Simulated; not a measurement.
Species: neutral americium. Configuration: [Rn] 5f7 7s2.

Calculated with a radial shooting solver on a logarithmic mesh with Libxc functionals: non-relativistic Kohn-Sham, PBE, spin-unpolarised, spherical densities, point nucleus; relativity is left out, which matters for an element this heavy.

Energy parts (hartree):
part                       energy
total                 -27700.0638
kinetic                27694.6400
electron-nucleus      -65723.1558
Hartree                10787.3993
exchange-correlation    -458.9471

Orbitals (lengths in bohr, moments of r in powers of bohr; <r^-3> diverges for s and p1/2; r(max) is where P^2 peaks):
orbital,occ.,eigenvalue (hartree),<r^-3>,<r>,r(max)
1s,2,-3946.159,-,0.01591,0.01057
2s,2,-688.7541,-,0.06652,0.05713
2p,6,-667.1084,31110,0.05607,0.04419
3s,2,-175.2521,-,0.1652,0.1541
3p,6,-164.5908,7090,0.1565,0.1443
3d,10,-144.6738,1295,0.1354,0.1123
4s,2,-44.81286,-,0.3505,0.3347
4p,6,-39.83502,1858,0.3494,0.3310
4d,10,-30.53933,313.0,0.3443,0.3180
4f,14,-17.61510,82.00,0.3286,0.2681
5s,2,-9.67560,-,0.7178,0.6827
5p,6,-7.71086,454.1,0.7464,0.7018
5d,10,-4.25903,64.06,0.8247,0.7493
5f,7,-0.34081,8.527,1.204,0.9093
6s,2,-1.31586,-,1.632,1.476
6p,6,-0.78636,66.12,1.850,1.623
7s,2,-0.11899,-,4.793,4.144

The highest occupied level is 7s at -3.238 eV. For comparison, the ionisation energy in NIST's Atomic Spectra Database is 5.974 eV (measured). In exact Kohn-Sham theory the highest level is minus the ionisation energy, but local and semilocal functionals leave it too shallow, through self-interaction and a potential that decays too fast; potentials with the right tail come closer.

Beside tabulated values, note that spin-unpolarised runs miss the spin-polarisation part of the exchange energy of open shells.

Time and hardware: the calculation behind this took 0.18 s of wall time on one thread (processor not recorded).
